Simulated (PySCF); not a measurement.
Precursor series Zr CH3-H. Gas-phase values, no solvent. One relaxed conformer stands for each flexible species; it need not be the lowest.

The dipole moment from two functionals at the same geometries (PBE-D3(BJ)/def2-SVP), both in PySCF: PBE-D3(BJ)/def2-TZVP and TPSSh-D3(BJ)/def2-TZVP. 

```csv
species,PBE-D3(BJ)/def2-TZVP (D)
0 of 4 CH3 replaced by H ([Zr(CH3)4]),0.00
1 of 4 CH3 replaced by H ([Zr(CH3)3(H)]),1.09
4 of 4 CH3 replaced by H ([Zr(H)4]),0.00
```

Question: What does TPSSh-D3(BJ)/def2-TZVP give for each?

Answer: 
- 0 of 4 CH3 replaced by H ([Zr(CH3)4]): 0.00
- 1 of 4 CH3 replaced by H ([Zr(CH3)3(H)]): 1.06
- 4 of 4 CH3 replaced by H ([Zr(H)4]): 0.00
Over these rows, drawn at random from the members with no instability flagged (it was tested for open shells, ions and some series alone), PBE minus TPSSh-D3(BJ): mean +0.01 D, from 0.00 D to +0.03 D.
